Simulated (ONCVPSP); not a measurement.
Building the ONCV potential for K (Z = 19) (LDA (Perdew-Wang 92), scalar-relativistic).

K, optimised norm-conserving Vanderbilt (ONCV), made with ONCVPSP 4.0.1 (LDA (Perdew-Wang 92), scalar-relativistic). Core [Ne], reference 3s2 3p6 4s1. Waves: 3s+4s: rc 2.10 bohr, ncon 5, nbas 9, qcut 7.2 1/bohr, 2 projectors; 3p: rc 2.00 bohr, ncon 4, nbas 8, qcut 7.6 1/bohr, 2 projectors, debl 2 Ha; d scattering state at 0.02 Ha: rc 2.30 bohr, ncon 4, nbas 9, qcut 4 1/bohr, 2 projectors, debl 1.5 Ha. Local part: polynomial inside 1.90 bohr (lpopt 5, dvloc0 -1 Ha). Core correction: Teter function, fcfact 5, rcfact 1.6.

All-electron outer shells of the reference configuration (LDA (PZ), scalar-relativistic, ld1.x):

```csv
shell,level (eV),outermost node (bohr),outermost maximum (bohr)
2p,-280.03,–,0.26
3s,-35.18,0.48,1.07
3p,-18.83,0.45,1.15
4s,-2.43,1.59,4.03
```

Results:

* Cutoffs needed: 15 Ha and 19 Ha (the cutoffs (Ha) at which the residual kinetic energy of the hardest occupied pseudo-wave falls to 1 and 0.1 mHa per electron) The cutoffs count occupied waves only; projector 2 of the d channel, the hardest unoccupied one, needs 63 Ha at the loose tolerance.
* Ghost test: no bound ghost flagged; no localised positive-energy state flagged
* Largest excitation error: -2.4 meV (all-electron minus pseudo) for 3s2 3p5 4s1, out of 4 test configurations
* rms error of d²Exc/dni dnj: 2.42 mHa without and 1.67 mHa with the model core

Generation and tests took about 5.3 s on one core of a shared server CPU.
